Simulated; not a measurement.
Coulomb parameter of the 6d shell of the dubnium ion Db2+ in the model configuration [Rn] 5f14 6d1.5 7s1.5, as a second difference U = [E(n + 0.5) + E(n - 0.5) - 2 E(n)] / (0.5)^2 with all orbitals relaxed. "Bare": the charge of the atom changes with n. "Screened": the 7s shell takes up the change at fixed total charge, which measures U(6d,6d) + U(7s,7s) - 2 U(6d,7s). Method: Dirac Kohn-Sham, PBEsol, spin-unpolarised, spherical densities, finite nucleus; open shells are shared between the two j in proportion to 2j + 1; Fermi nuclear charge, rms radius 5.96 fm (estimated from 0.836 A^(1/3) + 0.57 fm); computed with a radial shooting solver on a logarithmic mesh with Libxc functionals.

case,configuration,E - E(n) (eV)
start,[Rn] 5f14 6d1.5 7s1.5,0.000
bare +0.5,[Rn] 5f14 6d2 7s1.5,-8.475
bare -0.5,[Rn] 5f14 6d1 7s1.5,10.878
screened +0.5,[Rn] 5f14 6d2 7s1,0.936
screened -0.5,[Rn] 5f14 6d1 7s2,-0.851

U(bare) = 9.611 eV, U(screened by 7s) = 0.341 eV.

Time and hardware: 5 timed runs behind this took 0.23 to 0.24 s of wall time each (median 0.23 s), on one thread (processor not recorded).
